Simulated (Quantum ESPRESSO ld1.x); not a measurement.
Species: Pa64+. Configuration: [Ar] 3d9. Method: scalar-relativistic Kohn-Sham, LDA (Slater exchange, VWN5 correlation), spin-polarised, spherical densities, point nucleus; open shells are filled with parallel spins first; computed with ld1.x of Quantum ESPRESSO 7.5.

Normalised radial functions P(r) = r R(r), r in bohr:

| r | 2p up | 3s up | 3p up |
|---|---|---|---|
| 0.00117 | 0.0488 | 0.6218 | 0.0267 |
| 0.001309 | 0.0584 | 0.6653 | 0.0319 |
| 0.001452 | 0.0690 | 0.7071 | 0.0377 |
| 0.001624 | 0.0825 | 0.7535 | 0.0451 |
| 0.001802 | 0.0974 | 0.7975 | 0.0532 |
| 0.002016 | 0.1165 | 0.8453 | 0.0636 |
| 0.002236 | 0.1374 | 0.8897 | 0.0750 |
| 0.002502 | 0.1640 | 0.9366 | 0.0895 |
| 0.002776 | 0.1932 | 0.9787 | 0.1054 |
| 0.003105 | 0.2304 | 1.0213 | 0.1256 |
| 0.003445 | 0.2710 | 1.0572 | 0.1476 |
| 0.003853 | 0.3223 | 1.0903 | 0.1755 |
| 0.004275 | 0.3783 | 1.1143 | 0.2057 |
| 0.004782 | 0.4487 | 1.1310 | 0.2437 |
| 0.005306 | 0.5248 | 1.1359 | 0.2848 |
| 0.005888 | 0.6127 | 1.1283 | 0.3320 |
| 0.006586 | 0.7220 | 1.1037 | 0.3905 |
| 0.007307 | 0.8388 | 1.0630 | 0.4527 |
| 0.008173 | 0.9824 | 0.9970 | 0.5288 |
| 0.009069 | 1.1338 | 0.9126 | 0.6084 |
| 0.01014 | 1.3174 | 0.7943 | 0.7041 |
| 0.01126 | 1.5077 | 0.6572 | 0.8021 |
| 0.01259 | 1.7339 | 0.4791 | 0.9169 |
| 0.01397 | 1.9629 | 0.2856 | 1.0309 |
| 0.01563 | 2.2280 | 0.0484 | 1.1593 |
| 0.01734 | 2.4881 | -0.1949 | 1.2808 |
| 0.01939 | 2.7777 | -0.4754 | 1.4093 |
| 0.02152 | 3.0490 | -0.7445 | 1.5205 |
| 0.02407 | 3.3340 | -1.0309 | 1.6237 |
| 0.02671 | 3.5817 | -1.2791 | 1.6952 |
| 0.02987 | 3.8166 | -1.5080 | 1.7347 |
| 0.03315 | 3.9918 | -1.6655 | 1.7251 |
| 0.03707 | 4.1193 | -1.7532 | 1.6523 |
| 0.04114 | 4.1679 | -1.7390 | 1.5157 |
| 0.04601 | 4.1335 | -1.6028 | 1.2848 |
| 0.05105 | 4.0145 | -1.3536 | 0.9874 |
| 0.05665 | 3.8102 | -0.9849 | 0.6109 |
| 0.06336 | 3.5006 | -0.4652 | 0.1256 |
| 0.07031 | 3.1421 | 0.1081 | -0.3824 |
| 0.07864 | 2.7005 | 0.7825 | -0.9625 |
| 0.08726 | 2.2631 | 1.4130 | -1.4975 |
| 0.0976 | 1.7920 | 2.0356 | -2.0253 |
| 0.1083 | 1.3802 | 2.5059 | -2.4287 |
| 0.1211 | 0.9880 | 2.8444 | -2.7287 |
| 0.1344 | 0.6860 | 2.9730 | -2.8560 |
| 0.1503 | 0.4339 | 2.9044 | -2.8187 |
| 0.1668 | 0.2652 | 2.6680 | -2.6314 |
| 0.1866 | 0.1440 | 2.2739 | -2.2969 |
| 0.207 | 0.0752 | 1.8356 | -1.9064 |
| 0.2316 | 0.0338 | 1.3525 | -1.4559 |
| 0.257 | 0.0145 | 0.9453 | -1.0577 |
| 0.2874 | 0.0052 | 0.5891 | -0.6914 |
| 0.3189 | 0.0017 | 0.3476 | -0.4290 |
| 0.3567 | 0.0005 | 0.1774 | -0.2326 |
| 0.3958 | 0.0001 | 0.0853 | -0.1192 |
| 0.4427 | 0.0000 | 0.0342 | -0.0515 |
| 0.4912 | 0.0000 | 0.0128 | -0.0209 |

2p up: eigenvalue -21671 eV, 0 radial nodes, <r> = 0.0539 bohr, 90 % of the charge inside 0.0881 bohr. 3s up: eigenvalue -9148.2 eV, 2 radial nodes at r = 0.0160, 0.0690 bohr, <r> = 0.147 bohr, 90 % of the charge inside 0.215 bohr. 3p up: eigenvalue -8162.0 eV, 1 radial node at r = 0.0651 bohr, <r> = 0.149 bohr, 90 % of the charge inside 0.222 bohr.

The run behind this needed 0.62 s (wall time) on one thread (processor not recorded).
